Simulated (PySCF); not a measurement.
## Po: ionisation energy

Po [Xe] 4f14 5d10 6s2 6p4 (3P) → Po+ [Xe] 4f14 5d10 6s2 6p3 (4S), as a difference of total energies. All numbers are calculated (PySCF 2.14, a scalar-relativistic core potential, in def2-SVP with the def2 core potential (60 electrons) (4s4p2d, 26 functions)). Correlated levels: valence: 5s2 5p6 5d10 frozen. The calculations carry no spin-orbit coupling.

```json
{"method": "UHF", "ionisation energy (eV)": "7.232"}
{"method": "M06-2X", "ionisation energy (eV)": "8.039"}
{"method": "PBE0", "ionisation energy (eV)": "8.242"}
{"method": "MP2 (valence)", "ionisation energy (eV)": "7.635"}
{"method": "SCS-MP2 (valence)", "ionisation energy (eV)": "7.646"}
{"method": "CCSD (valence)", "ionisation energy (eV)": "7.679"}
{"method": "CCSD(T) (valence)", "ionisation energy (eV)": "7.684"}
```

Q: How much does correlation contribute at CCSD(T) (valence)?

A: 7.684 − (7.232) = 0.452 eV, measured against UHF.

Spin-orbit coupling is strong in these open shells (close to jj coupling). The scalar numbers leave it out and a first-order estimate fails, so it can dominate the gap to the real levels.

Errors of the correlated levels include the incompleteness of this basis and the frozen core.

For comparison: 8.418 eV (measured; NIST Atomic Spectra Database, ionization energies).
